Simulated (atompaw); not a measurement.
## How hard is this plutonium PAW (atompaw) potential?

plutonium, PAW, made with atompaw 4.2.0.5 (LDA (PW92), scalar-relativistic). Core [Xe] 4f14 5d10, reference 5f5 6s2 6p6 6d1 7s2 7p0. Waves: 6s (bound): rc 2.35 bohr; 7s (bound): rc 3.00 bohr; 6p (bound): rc 1.85 bohr; 7p (bound, empty): rc 3.00 bohr; 6d (bound): rc 3.00 bohr; 6d channel at 0.85 Ry: rc 3.00 bohr; 5f (bound): rc 3.00 bohr; 5f channel at 0.95 Ry: rc 1.30 bohr. Local part: bessel scheme, radius 2.20 bohr. Core correction: smooth core density matched at 2.05 bohr. Augmentation charge: besselshape compensation charge, radius 2.30 bohr; PAW radius 3.00 bohr; waves and projectors: custom polynom vanderbiltortho.

The pseudo-atom Hamiltonian at the reference potential is diagonalised in spherical Bessel functions j_l(qr) that vanish at 20 bohr, with q² up to the cutoff. All-electron valence levels (Ry): 6s -3.8392, 7s -0.3343, 6p -1.8248, 7p -0.0881, 6d -0.1724, 5f -0.3887.

Task: How do the lowest levels (Ry) of each channel move with the cutoff, and are there ghosts?

Result:

```json
{"cutoff (Ry)": "8", "s #1": "-3.8340", "s #2": "-0.3341", "p #1": "-1.7845", "p #2": "-0.0879", "d #1": "-0.1709", "f #1": "-0.3433", "Σ f·Δε (mRy)": "480.9"}
{"cutoff (Ry)": "12", "s #1": "-3.8384", "s #2": "-0.3343", "p #1": "-1.8202", "p #2": "-0.0880", "d #1": "-0.1721", "f #1": "-0.3865", "Σ f·Δε (mRy)": "40.4"}
{"cutoff (Ry)": "18", "s #1": "-3.8391", "s #2": "-0.3343", "p #1": "-1.8221", "p #2": "-0.0881", "d #1": "-0.1724", "f #1": "-0.3881", "Σ f·Δε (mRy)": "19.4"}
{"cutoff (Ry)": "25", "s #1": "-3.8392", "s #2": "-0.3343", "p #1": "-1.8245", "p #2": "-0.0881", "d #1": "-0.1724", "f #1": "-0.3886", "Σ f·Δε (mRy)": "2.0"}
{"cutoff (Ry)": "35", "s #1": "-3.8392", "s #2": "-0.3343", "p #1": "-1.8247", "p #2": "-0.0881", "d #1": "-0.1724", "f #1": "-0.3887", "Σ f·Δε (mRy)": "0.9"}
{"cutoff (Ry)": "45", "s #1": "-3.8392", "s #2": "-0.3343", "p #1": "-1.8248", "p #2": "-0.0881", "d #1": "-0.1724", "f #1": "-0.3887", "Σ f·Δε (mRy)": "0.2"}
{"cutoff (Ry)": "400", "s #1": "-3.8392", "s #2": "-0.3343", "p #1": "-1.8248", "p #2": "-0.0881", "d #1": "-0.1724", "f #1": "-0.3887", "Σ f·Δε (mRy)": "0.0"}
```

Result: no extra level below or beside the all-electron valence levels (s, p, d, f tested); 10 mRy is reached at 21 Ry and 1 mRy at 35 Ry.

Time and hardware: the atompaw run behind this needed 19 s of wall time on one thread (processor not recorded).
